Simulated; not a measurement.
All-electron atom: a nucleus of charge 79.5 with 79 electrons in [Xe] 4f14 5d10 6s1. All-electron calculation, scalar-relativistic Kohn-Sham, r2SCAN, spin-polarised, spherical densities, finite nucleus; open shells are filled with parallel spins first (spin-orbit coupling, left out, can overturn this in heavy ions); meta-GGA in the generalised Kohn-Sham scheme; Fermi nuclear charge, rms radius 5.4371 fm. Program: a radial shooting solver on a logarithmic mesh with Libxc functionals.

Normalised radial functions P(r) = r R(r), r in bohr:

| r | 4f down | 5p down | 5d up |
|---|---|---|---|
| 0.002117 | 0.0000 | 0.0084 | 0.0001 |
| 0.00334 | 0.0000 | 0.0178 | 0.0002 |
| 0.005269 | 0.0000 | 0.0367 | 0.0007 |
| 0.008313 | 0.0001 | 0.0732 | 0.0023 |
| 0.01301 | 0.0004 | 0.1353 | 0.0075 |
| 0.02053 | 0.0019 | 0.2239 | 0.0228 |
| 0.03239 | 0.0092 | 0.2948 | 0.0631 |
| 0.0511 | 0.0397 | 0.2249 | 0.1473 |
| 0.07999 | 0.1442 | -0.0913 | 0.2568 |
| 0.1262 | 0.4307 | -0.4133 | 0.2604 |
| 0.1991 | 0.9494 | -0.0753 | -0.0380 |
| 0.3142 | 1.4209 | 0.5943 | -0.4096 |
| 0.4957 | 1.3283 | 0.0740 | -0.1670 |
| 0.7758 | 0.7425 | -1.0085 | 0.5601 |
| 1.224 | 0.2256 | -0.9434 | 0.8823 |
| 1.931 | 0.0320 | -0.2959 | 0.6103 |
| 3.047 | 0.0016 | -0.0304 | 0.2450 |
| 4.769 | 0.0000 | -0.0007 | 0.0524 |
| 7.524 | 0.0000 | 0.0000 | 0.0039 |

4f down: eigenvalue -93.471 eV, 0 radial nodes, <r> = 0.490 bohr, 90 % of the charge inside 0.786 bohr. 5p down: eigenvalue -69.004 eV, 3 radial nodes at r = 0.0721, 0.208, 0.510 bohr, <r> = 1.06 bohr, 90 % of the charge inside 1.54 bohr. 5d up: eigenvalue -12.956 eV, 2 radial nodes at r = 0.191, 0.554 bohr, <r> = 1.54 bohr, 90 % of the charge inside 2.43 bohr.

Time and hardware: the calculation behind this took 0.23 s of wall time on one thread (processor not recorded).
